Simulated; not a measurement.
Reactions of `[SiH3]C([SiH3])S`.

Program: an electronic-structure code. Geometries: PBE0-D4/def2-TZVP. ΔE: electronic, gas phase. CCSD(T)/CBS is the MP2 limit (def2-TZVPP, def2-QZVPP) plus CCSD(T) − MP2 in def2-TZVPP, frozen cores. This one scheme is used for every species. def2 core potentials past Kr. For Te outer-core shells are correlated without core-valence functions, which leaves a few kJ/mol of doubt a bond. Each species was taken in one conformer, which may not be the lowest.

Task: Order these by ΔE at CCSD(T)/CBS, lowest first. (Best estimate.)
A. `[SiH3]C([SiH3])S` → `C[SiH2]S[SiH3]`
B. `[SiH3]C([SiH3])S` + `NC1=C[SiH2]O1` → `[SiH3]C1=C[SiH2]O1` + `NC([SiH3])S`
C. `[SiH3]C([SiH3])S` + `OCS` → `[SiH3]OCS` + `[SiH3]CS`
D. `[SiH3]C([SiH3])S` + NH₃ → `NC([SiH3])S` + SiH₄
E. `[SiH3]C([SiH3])S` + `C=C(S)Cl` → `C=C(Cl)S[SiH3]` + `[SiH3]CS`
F. `[SiH3]C([SiH3])S` + H₂ → `[SiH3]CS` + SiH₄
G. `[SiH3]C([SiH3])S` + H₂Te → `[SiH3]C([SiH3])[TeH]` + H₂S
H. `[SiH3]C([SiH3])S` + `[NH2][Al]([OH])[CH]=O` → `O=[CH][Al]([OH])[SiH3]` + `NC([SiH3])S`

Result: A (-1.85 eV), C (-0.86 eV), E (-0.53 eV), G (-0.38 eV), F (-0.17 eV), B (+0.74 eV), D (+0.85 eV), H (+1.77 eV).

Largest T1 diagnostic: 0.016, for `O=[CH][Al]([OH])[SiH3]`.

Wall-clock times of runs on species here (2 to 12 atoms): PBE0-D4/def2-TZVPP single point (18 runs), 0.05 to 5 s each; PBE0-D4/def2-TZVP vibrational analysis (14 runs), 0.15 s to 3 min each. They ran on 2 to 4 threads of various AMD EPYC, Arm Neoverse and Intel Xeon processors (where recorded). Some hosts were shared with other jobs. The program was a development build.
